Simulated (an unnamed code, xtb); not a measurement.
## C2GeN−: where a starting geometry ends

The starting geometry of this gas-phase singlet has its atoms placed at random.

```xyz
4

C    -0.9044   -0.8368   -0.1127
C    -1.7006    0.5714   -0.3097
Ge    0.8912   -1.3824    0.2951
N    -0.1004    1.4941   -0.3122
```

Problem. Guess where an optimisation with r2SCAN-D4/def2-SVPD ends from this start.

Solution. It ends as `[Ge]=[C]1[C-]=N1`. Contacts that close: C1–N4 (2.47 → 1.46 Å), C2–N4 (1.85 → 1.27 Å).

The energy falls by 5.90 eV over 12 steps:

| step | E − E(last) (eV) |
| --- | --- |
| 1 | 5.901 |
| 2 | 3.194 |
| 3 | 1.243 |
| 5 | 0.342 |
| 6 | 0.237 |
| 7 | 0.122 |
| 8 | 0.019 |
| 10 | 0.000 |
| 11 | 0.000 |
| 12 | 0.000 |

Final geometry (Å):

```xyz
4

C    -0.2822   -0.2032   -0.0633
C    -1.6275    0.4964   -0.3397
Ge    0.6721   -1.6526    0.2764
N    -0.5766    1.2057   -0.3129
```

From the same start GFN2-xTB reaches the same bonding as this run.

From so rough a start the end depends on the optimiser's path, so another program may land elsewhere. No frequencies were run, so the end isn't proven a minimum. Run with the unnamed code, 21 s on 2 threads of Arm Neoverse V1 (shared host).
